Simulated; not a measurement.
Ionisation ladder of bohrium, from Bh to Bh15+. Each ion is in the ground configuration listed by NIST, and IE = E(next ion) - E(this ion). Calculated with a radial shooting solver on a logarithmic mesh with Libxc functionals: scalar-relativistic Kohn-Sham, PBE, spin-unpolarised, spherical densities, point nucleus.

species      configuration  IE, Delta-SCF (eV)  -e(HOMO) (eV)  HOMO
Bh       [Rn] 5f14 6d5 7s2               8.549          4.392    6d
Bh+      [Rn] 5f14 6d4 7s2                   ?         12.961    6d
Bh2+     [Rn] 5f14 6d4 7s1                   ?         21.577    6d
Bh3+         [Rn] 5f14 6d4              36.442         30.838    6d
Bh4+         [Rn] 5f14 6d3                   ?         42.213    6d
Bh5+         [Rn] 5f14 6d2              60.647         54.342    6d
Bh6+         [Rn] 5f14 6d1              73.698         67.116    6d
Bh7+             [Rn] 5f14              134.24         122.72    5f
Bh8+             [Rn] 5f13              157.80         145.85    5f
Bh9+             [Rn] 5f12              182.23         166.10    6p
Bh10+            [Rn] 5f11              207.47         186.43    6p
Bh11+            [Rn] 5f10              233.47         207.32    6p
Bh12+             [Rn] 5f9                   ?         228.76    6p
Bh13+             [Rn] 5f8              287.65         250.72    6p
Bh14+             [Rn] 5f7              315.76         273.19    6p
Bh15+             [Rn] 5f6              344.53         296.14    6p

Estimate the withheld Delta-SCF values.

Answer. Bh+: 18.918 eV (NIST 17.5); Bh2+: 27.033 eV (NIST 26.7); Bh4+: 48.197 eV (NIST 49.0); Bh12+: 260.21 eV (NIST 255).

Beside tabulated values, note that spin-unpolarised runs miss the spin-polarisation part of the exchange energy of open shells, and scalar-relativistic runs lack spin-orbit coupling.

Time and hardware: 17 timed runs behind this needed 0.18 to 0.24 s of wall time each (median 0.21 s), on one thread (processor not recorded).
